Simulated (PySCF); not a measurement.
**Mayer bond orders and bond lengths**

Species: C6H12OSi.
Numbering: `[CH2:1]=[C:2]([CH3:3])[Si:4]([CH3:5])([CH3:6])[CH:7]=[O:8]` (hydrogens: H9, H10 on C1; H11, H12, H13 on C3; H14, H15, H16 on C5; H17, H18, H19 on C6; H20 on C7)

Cartesian coordinates in Å at the GFN2-xTB level; atoms count from 1:
```xyz
20
C6H12OSi angstrom
C      1.7142   -0.6000    1.4665
C      1.1750   -0.4076    0.2685
C      1.9522   -0.6686   -0.9869
Si    -0.5919    0.2434    0.0281
C     -1.5860   -0.8890   -1.1407
C     -1.5050    0.5558    1.6667
C     -0.3904    1.9431   -0.8765
O      0.1752    2.0612   -1.9351
H      2.7275   -0.9536    1.5862
H      1.1691   -0.4175    2.3770
H      1.5100   -1.5005   -1.5334
H      1.9168    0.2046   -1.6358
H      2.9904   -0.9082   -0.7670
H     -1.1549   -0.8835   -2.1374
H     -1.5939   -1.9154   -0.7848
H     -2.6184   -0.5618   -1.2286
H     -2.4897    0.9797    1.4931
H     -1.6416   -0.3686    2.2183
H     -0.9602    1.2435    2.3063
H     -0.8035    2.8536   -0.3875
```

Bond orders from the PBE0/pcSseg-1 density (PySCF). Isolated species at its GFN2-xTB geometry (one conformer only).

**Question.** Where do the orders between heavy atoms depart from those drawn in the SMILES?

**Answer.** The largest departure is 0.217, at Si4–C7 (drawn single, 0.783). Drawn single, order below 0.88: C2–Si4 (0.837) and Si4–C7 (0.783).

**Question.** Set the Mayer orders of the bonds beside their lengths.

**Answer.** 
```csv
bond,drawn as,length (Å),Mayer order
C1–C2,double,1.328,1.976
C2–C3,single,1.499,1.055
C2–Si4,single,1.898,0.837
Si4–C5,single,1.907,0.993
Si4–C6,single,1.902,0.964
Si4–C7,single,1.936,0.783
C7–O8,double,1.206,1.925
C1–H9,single,1.080,0.945
C1–H10,single,1.077,0.950
C3–H11,single,1.089,0.947
C3–H12,single,1.089,0.934
C3–H13,single,1.088,0.964
C5–H14,single,1.086,0.943
C5–H15,single,1.086,0.953
C5–H16,single,1.087,0.953
C6–H17,single,1.086,0.952
C6–H18,single,1.085,0.952
C6–H19,single,1.086,0.949
C7–H20,single,1.113,0.909
```

By pair of heavy elements: C–C: lowest C2–C3 (1.055, 1.499 Å), highest C1–C2 (1.976, 1.328 Å). C–Si: lowest Si4–C7 (0.783, 1.936 Å), highest Si4–C5 (0.993, 1.907 Å); in 3 of the 6 pairs the longer bond (by over 0.003 Å) has the higher order (by 0.02 or more).

**Question.** Sum the orders of all bonds at each heavy atom with more than one neighbour and set the sums beside the valence in the SMILES.

**Answer.** C1 3.871 (drawn 4), C2 3.868 (drawn 4), C3 3.900 (drawn 4), Si4 3.577 (drawn 4), C5 3.842 (drawn 4), C6 3.817 (drawn 4), C7 3.617 (drawn 4). Orders between atoms that aren't bonded are not in these sums.

Mayer orders depend on the basis set.

These values come from a run that also computed NMR shieldings. The run took 70 s wall on one thread of an Arm Neoverse N1, no GPU, shared host with 64 logical CPUs at a one-minute load of 62, and the process peaked at 0.91 GiB of memory.
